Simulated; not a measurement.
Results at the PBE0-D4/def2-TZVP geometry: HOMO–LUMO gap (PBE/def2-TZVPP) 4.21 eV; size of the dipole moment (B3LYP/def2-TZVPP) 0.79 D; LUMO energy (PBE0/def2-TZVPP) -0.43 eV.

Each molecule was computed in one conformer, which needn't be the lowest.

Task: Which molecule gave them?
A. `FC1CC[Te]1`
B. `C=[C](S)[GeH3]`
C. `FCC1CC1`
D. `C[C](=S)[GeH3]`

Result: B. The others give `FCC1CC1`: 7.82, 1.92, 1.53; `FC1CC[Te]1`: 2.77, 1.95, -1.47; `C[C](=S)[GeH3]`: 1.87, 2.09, -2.32.

B3LYP here is the variant with VWN-RPA as its local correlation; programs differ in this.

Wall-clock times of runs on species here: PBE0-D4/def2-TZVP vibrational analysis (2 runs), 2.2 to 2.6 min each. They ran on 4 threads of Arm Neoverse V1 (where recorded). Some shared hosts; development build.
